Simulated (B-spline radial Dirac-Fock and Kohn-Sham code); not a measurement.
Magnetic form factor of the 4d shell of Cm⁵¹⁺

System: curium as Cm⁵¹⁺, [Kr] 4d9.

Input file task.json (cfg lists n, l and occupation; rrms is the nuclear radius in fm):

```json
{"items": [{
  "Z": 96,
  "q": 51,
  "cfg": [[1, 0, 2], [2, 0, 2], [2, 1, 6], [3, 0, 2], [3, 1, 6], [3, 2, 10], [4, 0, 2], [4, 1, 6], [4, 2, 9]],
  "A": 247,
  "rrms": 5.8153,
  "do": ["scatter"],
  "s": [0.0, 0.09, 0.11, 0.13, 0.15, 0.18, 0.22, 0.26, 0.31, 0.36, 0.44, 0.52, 0.62, 0.74, 0.88, 1.05, 1.25, 1.49, 1.78, 2.12, 2.53, 3.02, 3.6],
  "pz": [0, 0.1, 0.2, 0.3, 0.4, 0.5, 0.6, 0.8, 1.0, 1.2, 1.4, 1.6, 1.8, 2.0, 2.5, 3.0, 4.0, 5.0, 7.0, 10.0, 15.0, 20.0, 30.0, 40.0, 60.0, 100.0],
  "hv_scatter": [2000, 5000, 8047.8, 17479.3, 30000, 50000, 100000, 200000]
}]}
```

Command: `python xray_run.py task.json out`

Model: configuration-average Dirac-Fock orbitals. Program: a B-spline atomic structure program. ⟨j_K⟩ is the integral of the 4d radial density with the spherical Bessel function j_K(4πsr), s = sin θ/λ.

| s (Å⁻¹) | ⟨j0⟩ | ⟨j2⟩ | ⟨j4⟩ |
| --- | --- | --- | --- |
| 0 | 1.0000 | 0.0000 | 0.0000 |
| 0.09 | 0.9940 | 0.0024 | 0.0000 |
| 0.11 | 0.9910 | 0.0036 | 0.0000 |
| 0.13 | 0.9874 | 0.0050 | 0.0000 |
| 0.15 | 0.9833 | 0.0067 | 0.0000 |
| 0.18 | 0.9760 | 0.0096 | 0.0000 |
| 0.22 | 0.9644 | 0.0142 | 0.0001 |
| 0.26 | 0.9505 | 0.0196 | 0.0001 |
| 0.31 | 0.9303 | 0.0275 | 0.0003 |
| 0.36 | 0.9070 | 0.0365 | 0.0005 |
| 0.44 | 0.8640 | 0.0529 | 0.0011 |
| 0.52 | 0.8147 | 0.0713 | 0.0021 |
| 0.62 | 0.7460 | 0.0961 | 0.0040 |
| 0.74 | 0.6563 | 0.1268 | 0.0076 |
| 0.88 | 0.5471 | 0.1613 | 0.0139 |
| 1.05 | 0.4162 | 0.1971 | 0.0248 |
| 1.25 | 0.2768 | 0.2254 | 0.0419 |
| 1.49 | 0.1440 | 0.2357 | 0.0663 |

Radial moments of the shell: ⟨r²⟩ = 0.1015, ⟨r⁴⟩ = 0.01510, ⟨r⁶⟩ = 0.002953 in powers of bohr.

Values without a named source are computed, but for edge energies of neutral atoms, which are taken from tables.
